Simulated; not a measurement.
The moscovium ion Mc25+, 90 electrons, occupied as [Hg] 5f(5/2: 5, 7/2: 5) (not the ground configuration).

Method: Dirac Kohn-Sham, PBE, spin-unpolarised, spherical densities, finite nucleus; Fermi nuclear charge, rms radius 6.1 fm (estimated from 0.836 A^(1/3) + 0.57 fm); computed with a radial shooting solver on a logarithmic mesh with Libxc functionals.

Energy parts (Ry):
part                        energy
total                 -101485.5457
kinetic                149815.0043
electron-nucleus      -281554.4859
Hartree                 31689.9174
exchange-correlation    -1435.9815

Orbitals (lengths in bohr, moments of r in powers of bohr; r(90%) holds 90 % of the orbital's charge):
\begin{tabular}{lrrrrr}
orbital & occ. & eigenvalue (Ry) & r(90%) & <1/r> & <r^4> \\ \hline
1s1/2 & 2 & -15177.89 & 0.0179 & 199.5 & 5.250e-08 \\
2s1/2 & 2 & -3161.022 & 0.0620 & 54.06 & 6.153e-06 \\
2p1/2 & 2 & -3091.858 & 0.0519 & 55.28 & 3.119e-06 \\
2p3/2 & 4 & -2162.095 & 0.0706 & 29.69 & 0.00001038 \\
3s1/2 & 2 & -884.8328 & 0.152 & 18.76 & 0.0002236 \\
3p1/2 & 2 & -848.7862 & 0.144 & 18.95 & 0.0001775 \\
3p3/2 & 4 & -622.8147 & 0.178 & 12.15 & 0.0004207 \\
3d3/2 & 4 & -564.2651 & 0.157 & 12.05 & 0.0002512 \\
3d5/2 & 6 & -527.0468 & 0.166 & 11.10 & 0.0003105 \\
4s1/2 & 2 & -287.1869 & 0.313 & 7.945 & 0.004166 \\
4p1/2 & 2 & -269.0241 & 0.310 & 7.913 & 0.003956 \\
4p3/2 & 4 & -203.8464 & 0.371 & 5.611 & 0.008236 \\
4d3/2 & 4 & -175.1929 & 0.367 & 5.445 & 0.007690 \\
4d5/2 & 6 & -164.9682 & 0.383 & 5.106 & 0.009117 \\
4f5/2 & 6 & -127.5084 & 0.363 & 4.900 & 0.007219 \\
4f7/2 & 8 & -124.4615 & 0.370 & 4.774 & 0.007808 \\
5s1/2 & 2 & -107.3920 & 0.599 & 3.707 & 0.05703 \\
5p1/2 & 2 & -99.02572 & 0.610 & 3.624 & 0.06072 \\
5p3/2 & 4 & -79.41160 & 0.720 & 2.750 & 0.1189 \\
5d3/2 & 4 & -66.94807 & 0.758 & 2.574 & 0.1438 \\
5d5/2 & 6 & -64.09968 & 0.787 & 2.442 & 0.1673 \\
5f5/2 & 5 & -48.92280 & 0.865 & 2.176 & 0.2373 \\
5f7/2 & 5 & -48.20883 & 0.879 & 2.131 & 0.2526 \\
6s1/2 & 2 & -50.87482 & 1.08 & 1.873 & 0.6215 \\
\end{tabular}

The highest occupied level is 5f7/2 at -655.91 eV. The electron density at the nucleus is 4.611e+07 e/bohr^3. Summed over all electrons, <r^2> = 13.22 bohr^2, which gives a Langevin (diamagnetic) susceptibility term of -10.5 x 10^-6 cm^3/mol.

The run behind this took 0.23 s of wall time on one thread (processor not recorded).
